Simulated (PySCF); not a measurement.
Al(AsH2)(F)(OH) (AlAsFH3O), SMILES [AsH2][Al]([OH])[F]. Heavy atoms are numbered as in [Al:1]([AsH2:2])([F:5])[OH:6]. Hydrogens are named by the atom that carries them.

Geometry optimised at PBE-D3(BJ)/def2-SVP. The structure was generated by enumeration; whether it is a known compound was not checked. The values are those of a single conformer.

Level of theory: PBE/def2-TZVP run with PySCF.

ESP charges are fitted to the potential on shells at 1.4 to 2.0 van der Waals radii. Atomic charges (e), one atom of each kind:

```csv
atom,IAO,Löwdin,meta-Löwdin,Mulliken,ESP fit
Al1,1.12,-0.26,1.03,0.58,0.85
As2 (AsH2),-0.15,0.18,-0.18,-0.24,-0.15
H on As2,0.01,0.03,0.03,0.08,0.03
F5,-0.55,-0.03,-0.52,-0.32,-0.41
O6 (OH),-0.79,-0.12,-0.74,-0.49,-0.75
H on O6,0.36,0.19,0.35,0.31,0.42
```
